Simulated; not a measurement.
Computed with an electronic-structure code on PBE0-D4/def2-TZVP structures; ΔE is electronic, products minus reactants. CBS: MP2 limit from def2 TZ/QZ plus the TZ coupled-cluster correction, frozen cores. This one scheme is used for every species. DFT in def2-TZVPP.

Consider the formal exchange of groups at the Si–F bond: `C#C[SiH2]F` + `N#CC=C=O` → `C#C[SiH2]C#N` + `O=C=CF`.

CCSD(T)/CBS gives +235.7 kJ/mol.

Problem. Another level gave +233.0 kJ/mol. Which?
A. PBE-D4/def2-TZVPP
B. LC-ωPBE/def2-TZVPP
C. r2SCAN-D4/def2-TZVPP
D. MP2/def2-TZVPP

Solution. B. LC-ωPBE 233.0, PBE-D4 228.1, r2SCAN-D4 241.9, MP2/def2-TZVPP 249.5 kJ/mol.

Largest T1 diagnostic among the species: 0.017.

From PBE to PBE0 (25 % exact exchange), in def2-TZVPP and without D4, ΔE moves by +6.1 kJ/mol. At CCSD(T), def2-SVP lies −15.1 kJ/mol from the extrapolated value and def2-TZVPP −2.7 kJ/mol.

CCSD(T)/CBS has its own doubt, a few kJ/mol and more with outer-core shells, so smaller differences from it don't rank the levels.

Wall-clock times of runs on species here: PBE0-D4/def2-TZVP vibrational analysis (4 runs), 25 s to 4.4 min each. They ran on 2 to 4 threads of Arm Neoverse V1 or Arm Neoverse V2 (where recorded). Some shared hosts; development build.
